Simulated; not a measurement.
Fm27+, configuration [Xe] 4f14 5d5. Calculated with a radial shooting solver on a logarithmic mesh with Libxc functionals: Dirac Kohn-Sham, PBE, spin-unpolarised, spherical densities, finite nucleus; open shells fill j = l - 1/2 first; Fermi nuclear charge, rms radius 5.89 fm (estimated from 0.836 A^(1/3) + 0.57 fm).

Normalised radial functions P(r) = r R(r) (large component), r in bohr:

r,4f7/2,5d3/2
0.0005009,0.0000,0.0000
0.0006522,0.0000,0.0001
0.0008493,0.0000,0.0001
0.001106,0.0000,0.0002
0.00144,0.0000,0.0003
0.001875,0.0000,0.0006
0.002442,0.0000,0.0010
0.003179,0.0000,0.0018
0.00414,0.0000,0.0032
0.00539,0.0001,0.0059
0.007019,0.0001,0.0108
0.009213,0.0004,0.0203
0.012,0.0011,0.0369
0.01562,0.0028,0.0661
0.02034,0.0070,0.1155
0.02649,0.0172,0.1941
0.03449,0.0406,0.3084
0.04491,0.0916,0.4522
0.05848,0.1944,0.5907
0.07614,0.3829,0.6454
0.09915,0.6884,0.5056
0.1291,1.1073,0.1005
0.1681,1.5589,-0.4722
0.2189,1.8744,-0.8758
0.285,1.8714,-0.7047
0.3712,1.5024,0.1132
0.4833,0.9309,1.0838
0.6293,0.4194,1.4981
0.8195,0.1254,1.1396
1.067,0.0220,0.5061
1.389,0.0019,0.1214
1.809,0.0001,0.0134

4f7/2: eigenvalue -1262.1 eV, 0 radial nodes, <r> = 0.302 bohr, 90 % of the charge inside 0.462 bohr. 5d3/2: eigenvalue -786.01 eV, 2 radial nodes at r = 0.136, 0.360 bohr, <r> = 0.647 bohr, 90 % of the charge inside 0.917 bohr.

Timing: the calculation behind this took 0.17 s of wall time on one thread (processor not recorded).
